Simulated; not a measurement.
The numbers below are computed, except where a source is named.
All-electron atom: U in [Rn] 5f3 6d1 7s1.5 7p0.5 (fractional occupations, a model configuration). Level of theory: Dirac Kohn-Sham, exchange-only B88, spin-unpolarised, spherical densities, point nucleus; open shells fill j = l - 1/2 first (a radial shooting solver on a logarithmic mesh with Libxc functionals).

Spin-orbit splittings of the eigenvalues, e(l+1/2) - e(l-1/2), with zeta = 2 splitting/(2l+1) and mean radii in bohr:

shell  occ.  splitting (eV)  zeta (eV)  <r> j=l-1/2  <r> j=l+1/2
2p        6            3831       2554      0.04575      0.05599
3p        6           882.7      588.5       0.1382       0.1566
3d       10           179.0      71.59       0.1351       0.1405
4p        6           230.1      153.4       0.3183       0.3549
4d       10           42.29      16.92       0.3517       0.3626
4f       14           11.01      3.147       0.3521       0.3575
5p        6           54.43      36.29       0.6949       0.7742
5d       10               ?          ?       0.8687       0.8970
5f        3          0.8135     0.2324        1.498        1.560
6p        6           8.820      5.880        1.655        1.900
6d        1          0.4722     0.1889        3.225        3.481
7p      0.5          0.4958     0.3305        5.704        6.950

Estimate the 5d splitting.

Answer. 8.054 eV (zeta = 3.222 eV).

Cost: the calculation behind this took 0.26 s of wall time on one thread (processor not recorded).
